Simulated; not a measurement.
Values are calculated unless marked as measured or tabulated.
Species: the einsteinium ion Es0.5+. Configuration: [Rn] 5f10.5 7s1 7p1 (fractional occupations, a model configuration). Level of theory: scalar-relativistic Kohn-Sham, r2SCAN, spin-unpolarised, spherical densities, finite nucleus; meta-GGA in the generalised Kohn-Sham scheme; Fermi nuclear charge, rms radius 5.85 fm (estimated from 0.836 A^(1/3) + 0.57 fm) (a radial shooting solver on a logarithmic mesh with Libxc functionals).

Unscreened Slater integrals over Kohn-Sham orbitals (cm^-1).

integral,value
"F0(7p,7p)",39734
"F2(7p,7p)",21952
"F0(7p,7s)",44884
"G1(7p,7s)",24942
"F0(7p,5f)",51109
"F2(7p,5f)",6815.5
"G2(7p,5f)",1649.9
"G4(7p,5f)",1455.4
"F0(7p,6p)",50124
"F2(7p,6p)",10124
"G0(7p,6p)",1630.8
"G2(7p,6p)",2209.3
"F0(7s,7s)",54531
"F0(7s,5f)",69608
"G3(7s,5f)",3503.5
"F0(7s,6p)",67491
"G1(7s,6p)",6330.8
"F0(5f,5f)",179210
"F2(5f,5f)",87995
"F4(5f,5f)",57204
"F6(5f,5f)",41923
"F0(5f,6p)",140010
"F2(5f,6p)",60681
"G2(5f,6p)",39249
"G4(5f,6p)",28918
"F0(6p,6p)",123340
"F2(6p,6p)",67309

Derived for the open shells (J is the average intra-shell exchange parameter used in DFT+U). 5f: F4/F2 = 0.650, F6/F2 = 0.476, J = (286 F2 + 195 F4 + 250 F6)/6435 = 7273 cm^-1. 7p: J = F2/5 = 4390 cm^-1.

Cost: the run behind this took 0.14 s (wall time) on one thread (processor not recorded).
